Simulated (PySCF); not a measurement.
# Spinor energies of Sg(75+) (seaborgium, charge +75)

Start: [Ar] 3d10 4s2 4p1; 4p1/2 filled at m_j = +1/2. Calculated with PySCF 2.14 in an even-tempered Gaussian basis (15 s from 16 bohr⁻², ratio 2.8; 14 p from 21 bohr⁻², ratio 2.8; 8 d from 38 bohr⁻², ratio 2.8; 4 f from 84 bohr⁻², ratio 3): generalised Hartree-Fock with the X2C-1e Hamiltonian and a Gaussian nucleus; one run each with spin-orbit coupling (SO) switched off, then screened by Boettger's factors.

| spinor shell | electrons | ε, spin-free (eV) | ε, screened SO (eV) | weight of nominal j (screened SO) | rms radius, screened SO (bohr) |
| --- | --- | --- | --- | --- | --- |
| 1s1/2 | 2 | -171329.1 | -171118.8 | 1.000 | 0.0120 |
| 2s1/2 | 2 | -38349.9 | -38280.6 | 1.000 | 0.0490 |
| 2p1/2 | 2 | -31188.2 | -37281.7 | 1.000 | 0.0404 |
| 2p3/2 | 4 | -31188.2 | -29293.1 | 1.000 | 0.0519 |
| 3s1/2 | 2 | -13793.4 | -13769.2 | 1.000 | 0.125 |
| 3p1/2 | 2 | -11814.5 | -13329.3 | 1.000 | 0.117 |
| 3p3/2 | 4 | -11814.5 | -11318.8 | 1.000 | 0.138 |
| 3d3/2 | 4 | -10472.7 | -10688.9 | 1.000 | 0.118 |
| 3d5/2 | 6 | -10472.7 | -10314.2 | 1.000 | 0.123 |
| 4s1/2 | 2 | -6710.0 | -6702.9 | 1.000 | 0.259 |
| 4p1/2 | 1 | -6031.6 | -6549.4 | 1.000 | 0.249 |

```json
{"quantity": "E (hartree)", "spin-free": "-34952.15222", "screened SO": "-35197.62266"}
{"quantity": "M_J", "spin-free": "1/2", "screened SO": "1/2"}
{"quantity": "⟨J²⟩", "spin-free": "1.169", "screened SO": "0.750"}
{"quantity": "⟨L²⟩", "spin-free": "2.001", "screened SO": "2.277"}
{"quantity": "⟨S²⟩", "spin-free": "0.750", "screened SO": "1.026"}
```

Each row is a mean over spinors that exchange with the open shell spreads, by up to 13.503 eV (3p1/2).

Breit and QED terms are absent; they matter most for the inner s and p1/2 levels.

Densities and radii are taken from the X2C orbitals without a picture-change correction, which distorts them close to the nucleus.

Without spin-orbit coupling the j labels of p, d and f shells carry no meaning; the spin-free column gives the mean over the occupied spinors of each nl shell, and its ⟨J²⟩ belongs to a mixture of degenerate components.
